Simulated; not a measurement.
Species: CH4AlO, SMILES `[CH3][Al-][OH]` (charge -1, multiplicity 1).

Give a relaxed geometry from PBE0-D3(BJ)/def2-TZVPD.

This is not unique; one that fits is the end point of this relaxation (other conformers can exist; outside a Z-matrix the atoms follow the SMILES, hydrogens last).
Z-matrix (Å, degrees):
```
C
H 1 1.0973
H 1 1.1029 2 107.58
H 1 1.1029 2 107.59 3 -115.08
Al 1 2.0611 2 114.19 3 122.45
O 5 1.7856 1 99.60 2 179.85
H 6 0.9619 5 113.93 1 -0.01
```
